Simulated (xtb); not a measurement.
H₄Al₂F₄N₂, singlet, at a GFN2-xTB geometry (such geometries of metal compounds can be far from the true shape).

The xtb input:
```
$ xtb mol.xyz --gfn 1 --etemp 3000 --json

# file mol.xyz
12

Al     1.33960302    -0.03754370    -0.02290209
Al    -1.33960302     0.03754370     0.02290209
N      0.03897850     1.40301869    -0.02003304
H      0.04165688     2.00172129    -0.84482882
H      0.07019173     2.02423356     0.78734413
F      2.12685349    -0.03881342     1.41993496
F      2.07594863    -0.07897428    -1.49178681
N     -0.03897850    -1.40301869     0.02003304
H     -0.07019173    -2.02423356    -0.78734413
H     -0.04165688    -2.00172129     0.84482882
F     -2.07594863     0.07897428     1.49178681
F     -2.12685349     0.03881342    -1.41993496
```

Task: Give the dipole moment at the level xtb 6.7.1 with GFN1-xTB.

Result: 0.00 D

Task: Estimate the partial charges in atom order that GFN1-xTB returns for this input.

Result: Al1 0.72, Al2 0.72, N3 -0.48, H4 0.23, H5 0.23, F6 -0.35, F7 -0.35, N8 -0.48, H9 0.23, H10 0.23, F11 -0.35, F12 -0.35

Task: Estimate the HOMO-LUMO gap that GFN1-xTB returns for this input.

Result: 5.03 eV

Task: Estimate the total energy (a free energy at this electronic temperature) that GFN1-xTB returns for this input.

Result: -32.091227 Ha
